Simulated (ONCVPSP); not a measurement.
# Es: variants of one ONCV potential

Base potential:

* Element: einsteinium
* Generator: ONCVPSP 4.0.1
* Type: optimised norm-conserving Vanderbilt (ONCV)
* Functional: LDA (Perdew-Zunger)
* Relativity: scalar-relativistic
* Frozen core: [Xe] 4f14 5d10
* Valence charge: 21
* Reference configuration: 5f11 6s2 6p6 7s2
* Partial waves: 6s+7s: rc 1.95 bohr, ncon 4, nbas 8, qcut 6.4 1/bohr, 2 projectors; 6p: rc 1.70 bohr, ncon 4, nbas 9, qcut 4.2 1/bohr, 2 projectors, debl 1.3 Ha; d scattering state at 0.02 Ha: rc 2.05 bohr, ncon 4, nbas 9, qcut 5.6 1/bohr, 1 projector; 5f: rc 1.10 bohr, ncon 4, nbas 8, qcut 11.2 1/bohr, 1 projector
* Local potential: polynomial inside 1.00 bohr (lpopt 4, dvloc0 4 Ha)
* Core correction: Teter function, fcfact 5.25, rcfact 1.55

In the d channel the program set the typed energies aside and used 0.050 Ha.

All-electron outer shells of the reference configuration (LDA (Perdew-Zunger), scalar-relativistic, ld1.x):

| shell | level (eV) | outermost node (bohr) | outermost maximum (bohr) |
| --- | --- | --- | --- |
| 6s | -58.44 | 0.67 | 1.15 |
| 6p | -24.74 | 0.77 | 1.43 |
| 5f | -4.69 | 0.38 | 0.84 |
| 7s | -4.22 | 1.53 | 3.21 |

Cutoffs, loose and tight: the cutoffs (Ha) at which the residual kinetic energy of the hardest occupied pseudo-wave falls to 1 and 0.1 mHa per electron. They do not see the model core or the augmentation charge, which bear on the density cutoff. Test errors are all-electron minus pseudo excitation energies from the reference, over the configurations 5f11 6s2 6p6 7s1; 5f11 6s2 6p6 7s0; 5f10 6s2 6p6 7s0; 5f12 6s2 6p6 7s0. A dash means not determined; rows that change the core or the reference have their own tests.

A true bound ghost makes a file unfit for plane-wave use even where its test errors are small: the radial tests pick states by their node count and pass the ghost by.

```csv
change,outcome,"cutoff, loose","cutoff, tight",bound ghosts,GHOST(+) flags above zero,largest test error (meV)
base,"generated, projector energies reset by the program",95 Ha,215 Ha,s,"p, d",-56
"core correction Teter function, fcfact 3.3, rcfact 1.55","generated, projector energies reset by the program",95 Ha,215 Ha,s,"p, d",-54
"core correction Teter function, fcfact 5.25, rcfact 1.66","generated, projector energies reset by the program",95 Ha,215 Ha,s,"p, d",-60
```

Question: What comes out with this change to the base: s: rc 2.46?

Answer: outcome: generated, projector energies reset by the program; cutoff, loose: 95 Ha; cutoff, tight: 215 Ha; bound ghosts: s; GHOST(+) flags above zero: p, d; largest test error (meV): -47.

Question: What comes out with this change to the base: f: nproj 3?

Answer: outcome: generated, projector energies reset by the program; cutoff, loose: 95 Ha; cutoff, tight: 215 Ha; bound ghosts: s, f; GHOST(+) flags above zero: p, d; largest test error (meV): -56.

Question: What comes out with this change to the base: f: ncon 3, nbas 7?

Answer: outcome: generated, projector energies reset by the program; cutoff, loose: 72 Ha; cutoff, tight: 186 Ha; bound ghosts: s; GHOST(+) flags above zero: p, d; largest test error (meV): -50.

Cost: 6 timed runs behind this took 4.7 to 6.1 s of wall time each (median 4.9 s), on one thread (processor not recorded).
